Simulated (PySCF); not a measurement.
Isomers C5H8O2Si:

A. `[C@H]1(O)C(=C)O[SiH2]C=C1`
B. SMILES Cc1ccc(O[SiH3])o1
C. `O1C(=C)OCC=C[SiH2]1`
D. `CC#CCC(=O)O[SiH3]`

Spectrum 1. ¹H NMR (400 MHz, computed): δ 4.79 (s, 3H), 3.25 (s, 2H), 2.02 (s, 3H). ¹³C{¹H} NMR (computed): δ 174.7 (C), 86.7 (C), 78.4 (C), 30.4 (CH2), 4.8 (CH3).

Spectrum 2. ¹H NMR (400 MHz, computed): δ 7.20 (m, 1H), 6.08 (m, 1H), 5.36 (m, 1H), 5.17 (m, 1H), 4.83 (m, 1H), 4.74 (m, 1H), 4.61 (m, 1H), 1.13 (br s, 1H). ¹³C{¹H} NMR (computed): δ 165.1 (C), 165.0 (CH), 129.1 (CH), 93.5 (CH2), 73.2 (CH).

Spectrum 3. ¹H NMR (400 MHz, computed): δ 6.79 (m, 1H), 6.01 (m, 1H), 5.17 (m, 2H), 4.81 (m, 2H), 4.06 (m, 1H), 3.95 (m, 1H). ¹³C{¹H} NMR (computed): δ 174.4 (C), 158.2 (CH), 128.7 (CH), 84.2 (CH2), 77.7 (CH2).

Spectrum 4. ¹H NMR (400 MHz, computed): δ 6.20 (m, 1H), 5.44 (m, 1H), 5.05 (s, 3H), 2.32 (s, 3H). ¹³C{¹H} NMR (computed): δ 162.6 (C), 145.3 (C), 115.5 (CH), 90.8 (CH), 16.4 (CH3).

Theoretical values (PySCF 2.14.0 with density-fitted response routines): coordinates at the GFN2-xTB level, GIAO PBE0/pcSseg-1 shieldings. Gas phase, equivalent nuclei averaged, no relativistic terms, one computed conformer.

δ = σ(ref) − σ, references computed at the same level: ¹H (σref 31.72) and ¹³C (σref 186.93) against TMS. Where no couplings were computed, multiplicities follow the n + 1 count of equivalent neighbours, and m marks all less simple cases (inequivalent or close neighbours, rings, F or P nearby). Shifts are as computed. Against solution values, carbons near 30 ppm lie about +3 ppm off and those near 130 ppm about +5 ppm. Of 1211 compounds with measured shifts, 218 miss one by over three times the rms of a fit or turn the order of signals round; such compounds aren't used in these exercises. OH and NH positions are gas-phase values without hydrogen bonding to other molecules.

Which spectrum belongs to which compound?

## Answers

1–D, 2–A, 3–C, 4–B.

- Spectrum 1 (D): 5 ¹³C signals; δC 86.7 is an alkyne carbon; δC 78.4 is an alkyne carbon.
- Spectrum 2 (A): 5 ¹³C signals; δC 165.1 is an alkene carbon bearing oxygen; δC 165.0 is an alkene CH.
- Spectrum 3 (C): 5 ¹³C signals; δC 174.4 is an alkene carbon bearing oxygen; δC 158.2 is an alkene CH.
- Spectrum 4 (B): 5 ¹³C signals; δC 162.6 is an aromatic carbon bearing oxygen; δC 90.8 is an aromatic CH.

Run times: 4 timed runs behind this (PBE0/pcSseg-1 NMR shielding; inputs of 16 atoms) took 24 to 75 s of wall time each, on one thread of various Arm Neoverse and Intel Xeon processors. The hosts were shared with other jobs, which can slow a run.
